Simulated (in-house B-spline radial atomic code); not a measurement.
Th⁷⁺. Computed with a B-spline radial atomic code. Model: all-electron spherical atom, spin shells full or empty, radial basis limit, no spin-orbit coupling, Breit or QED, empty-state partial waves extrapolated as (l+1/2)^-4, RPA, G0W0 and static COHSEX of the highest shell as one setting changes (uncorrelated shells keep exact exchange).

Without the two-electron picture change, core correlation of heavy ions comes too large.

Given: element Th; charge 7; filled core Xe; hamiltonian one-electron scalar X2C; mean-field start Hartree-Fock; highest l of empty states 9; nuclear rms radius 5.7848 fm; highest mean-field shell 6p up.

Shell: 4f 7 7, 5d 5 5, 6s 1 1, 6p 3 0 (electrons up and down).

```json
{"lowest nl shells left uncorrelated": "0", "RPA correlation energy (hartree)": "-7.2418", "G0W0 level (eV)": "-101.29", "G0W0 minus most complete (meV)": "0", "COHSEX level (eV)": "-102.99", "linearised minus solved G0W0 (meV)": "-0.1"}
{"lowest nl shells left uncorrelated": "1", "RPA correlation energy (hartree)": "-6.965", "G0W0 level (eV)": "-101.29", "G0W0 minus most complete (meV)": "0.3", "COHSEX level (eV)": "-102.99", "linearised minus solved G0W0 (meV)": "-0.1"}
{"lowest nl shells left uncorrelated": "2", "RPA correlation energy (hartree)": "-6.7439", "G0W0 level (eV)": "-101.29", "G0W0 minus most complete (meV)": "0.4", "COHSEX level (eV)": "-102.99", "linearised minus solved G0W0 (meV)": "-0.1"}
{"lowest nl shells left uncorrelated": "3", "RPA correlation energy (hartree)": "?", "G0W0 level (eV)": "?", "G0W0 minus most complete (meV)": "?", "COHSEX level (eV)": "?", "linearised minus solved G0W0 (meV)": "?"}
{"lowest nl shells left uncorrelated": "4", "RPA correlation energy (hartree)": "-5.9083", "G0W0 level (eV)": "-101.29", "G0W0 minus most complete (meV)": "0.9", "COHSEX level (eV)": "-102.99", "linearised minus solved G0W0 (meV)": "-0.1"}
{"lowest nl shells left uncorrelated": "5", "RPA correlation energy (hartree)": "-5.2868", "G0W0 level (eV)": "-101.29", "G0W0 minus most complete (meV)": "-3.3", "COHSEX level (eV)": "-103", "linearised minus solved G0W0 (meV)": "-0.1"}
{"lowest nl shells left uncorrelated": "6", "RPA correlation energy (hartree)": "-4.2447", "G0W0 level (eV)": "-101.29", "G0W0 minus most complete (meV)": "5.4", "COHSEX level (eV)": "-102.98", "linearised minus solved G0W0 (meV)": "-0.1"}
{"lowest nl shells left uncorrelated": "7", "RPA correlation energy (hartree)": "-4.0641", "G0W0 level (eV)": "-101.29", "G0W0 minus most complete (meV)": "1.1", "COHSEX level (eV)": "-102.99", "linearised minus solved G0W0 (meV)": "-0.1"}
{"lowest nl shells left uncorrelated": "8", "RPA correlation energy (hartree)": "-3.5182", "G0W0 level (eV)": "-101.32", "G0W0 minus most complete (meV)": "-26.4", "COHSEX level (eV)": "-103.05", "linearised minus solved G0W0 (meV)": "-0.1"}
{"lowest nl shells left uncorrelated": "9", "RPA correlation energy (hartree)": "-2.5841", "G0W0 level (eV)": "-101.29", "G0W0 minus most complete (meV)": "2", "COHSEX level (eV)": "-103", "linearised minus solved G0W0 (meV)": "-0.1"}
{"lowest nl shells left uncorrelated": "10", "RPA correlation energy (hartree)": "?", "G0W0 level (eV)": "?", "G0W0 minus most complete (meV)": "?", "COHSEX level (eV)": "?", "linearised minus solved G0W0 (meV)": "?"}
{"lowest nl shells left uncorrelated": "11", "RPA correlation energy (hartree)": "-1.1326", "G0W0 level (eV)": "-101.18", "G0W0 minus most complete (meV)": "106.3", "COHSEX level (eV)": "-102.81", "linearised minus solved G0W0 (meV)": "-0.1"}
{"lowest nl shells left uncorrelated": "12", "RPA correlation energy (hartree)": "-0.75943", "G0W0 level (eV)": "-101.17", "G0W0 minus most complete (meV)": "121", "COHSEX level (eV)": "-102.77", "linearised minus solved G0W0 (meV)": "-0.1"}
{"lowest nl shells left uncorrelated": "13", "RPA correlation energy (hartree)": "-0.12693", "G0W0 level (eV)": "-100.78", "G0W0 minus most complete (meV)": "513.1", "COHSEX level (eV)": "-102.01", "linearised minus solved G0W0 (meV)": "0"}
{"lowest nl shells left uncorrelated": "14", "RPA correlation energy (hartree)": "-0.048074", "G0W0 level (eV)": "-100.79", "G0W0 minus most complete (meV)": "499", "COHSEX level (eV)": "-101.76", "linearised minus solved G0W0 (meV)": "0"}
```

What follows for lowest nl shells left uncorrelated = 10?

RPA correlation energy -1.2556 hartree; G0W0 level -101.19 eV; G0W0 minus most complete 105.5 meV; COHSEX level -102.81 eV; linearised minus solved G0W0 -0.1 meV.

What follows for lowest nl shells left uncorrelated = 3?

RPA correlation energy -6.108 hartree; G0W0 level -101.29 eV; G0W0 minus most complete 1.2 meV; COHSEX level -102.99 eV; linearised minus solved G0W0 -0.1 meV.

Cost: 15 timed runs behind this took 2.1 to 15 s of wall time each (median 8.1 s), on one thread of Arm Neoverse N1. The hosts were shared, so the times are rough.
